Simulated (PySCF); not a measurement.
Isomers of C4H12NSi2 (doublet state), one GFN2-xTB conformer each. Single-point energies are computed at B3LYP/pcH-1 (PySCF, gas phase, no added dispersion term), electronic only. GFN2-xTB treats the open shell by occupation alone, and not every SCF solution was tested for stability.

```tsv
SMILES	GFN2-xTB relative energy (kcal/mol)
[SiH3][SiH2]N[CH]C1CC1	19.8
[SiH3][SiH2]NC[C@@H]1[CH]C1	43.7
[SiH3][SiH]NCC1CC1	15.0
C[SiH]N([SiH3])C1CC1	0.0
[SiH2][SiH2]NCC1CC1	16.2
```

Conformers: `[SiH3:1][SiH2:2][NH:3][CH:4][CH:5]1[CH2:6][CH2:7]1` (doublet state) with Si1–Si2–N3–C4 180°, Si2–N3–C4–C5 180°, N3–C4–C5–C6 145°; `[SiH3:1][SiH2:2][NH:3][CH2:4][C@@H:5]1[CH:6][CH2:7]1` (doublet state) with Si1–Si2–N3–C4 50°, Si2–N3–C4–C5 76°, N3–C4–C5–C6 144°; `[SiH3:1][SiH:2][NH:3][CH2:4][CH:5]1[CH2:6][CH2:7]1` (doublet state) with Si1–Si2–N3–C4 170°, Si2–N3–C4–C5 83°, N3–C4–C5–C6 155°; `[CH3:1][SiH:2][N:3]([SiH3:4])[CH:5]1[CH2:6][CH2:7]1` (doublet state) with C1–Si2–N3–Si4 -49°, Si2–N3–C5–C6 34°; `[SiH2:1][SiH2:2][NH:3][CH2:4][CH:5]1[CH2:6][CH2:7]1` (doublet state) with H–Si1–Si2–N3 159° and -70°, Si1–Si2–N3–C4 56°, Si2–N3–C4–C5 -157°, N3–C4–C5–C6 -159°.

Question: What does B3LYP/pcH-1 give for the same structures?

Answer: 
```tsv
SMILES	B3LYP/pcH-1 E (Eh)	B3LYP/pcH-1 (kcal/mol)	GFN2-xTB (kcal/mol)	point group
C[SiH]N([SiH3])C1CC1	-793.37698	0.0	0.0	C1
[SiH3][SiH]NCC1CC1	-793.36470	7.7	15.0	C1
[SiH2][SiH2]NCC1CC1	-793.35839	11.7	16.2	C1
[SiH3][SiH2]N[CH]C1CC1	-793.35381	14.5	19.8	Cs
[SiH3][SiH2]NC[C@@H]1[CH]C1	-793.32246	34.2	43.7	C1
```

Both levels put the same isomer lowest; measured from each level's own lowest isomer, the values differ by up to 9.5 kcal/mol ([SiH3][SiH2]NC[C@@H]1[CH]C1: 43.7 against 34.2). As drawn, the lowest has an Si–C bond, which the highest lacks; the highest has an N–H bond and an Si–Si bond, which the lowest lacks. Neighbours under 5.0 kcal/mol apart ([SiH3][SiH]NCC1CC1 and [SiH2][SiH2]NCC1CC1; [SiH2][SiH2]NCC1CC1 and [SiH3][SiH2]N[CH]C1CC1) can change places with a better method, another conformer or zero-point energy.

Question: As an exercise, what shares would exp(−E/RT) give at 2000 K from these electronic energies alone (no entropy, no degeneracies)?

Answer: RT = 3.974 kcal/mol: C[SiH]N([SiH3])C1CC1 81.8 %, [SiH3][SiH]NCC1CC1 11.8 %, [SiH2][SiH2]NCC1CC1 4.3 %, [SiH3][SiH2]N[CH]C1CC1 2.1 %, [SiH3][SiH2]NC[C@@H]1[CH]C1 under 0.1 %.

Time and hardware: 5 timed runs behind this (inputs of 19 atoms) took 1.7 to 5.1 min of wall time each (median 2.2 min), on one thread of various AMD EPYC, Arm Neoverse and Intel Xeon processors. The hosts were shared, so the times are rough.
